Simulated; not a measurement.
H3AlNS, SMILES `[NH2][Al-][SH]` (charge -1, multiplicity 3).

Z-matrix (Å, degrees):
```
Al
N 1 1.8423
H 2 1.0098 1 120.54
H 2 1.0100 3 109.26 1 -145.85
S 1 2.3047 2 123.48 3 -74.77
H 5 1.3469 1 100.89 2 87.68
```
Charge -1, spin multiplicity 3.

Give the CASSCF energy and the corrected energy for frozen-core SC-NEVPT2@CASSCF(2e,2o)/aug-cc-pVTZ // PBE0-D3(BJ)/def2-TZVPD run with an electronic-structure code.


```yaml
CASSCF energy: -695.7368 Ha
corrected_energy: -696.2080 Ha
```
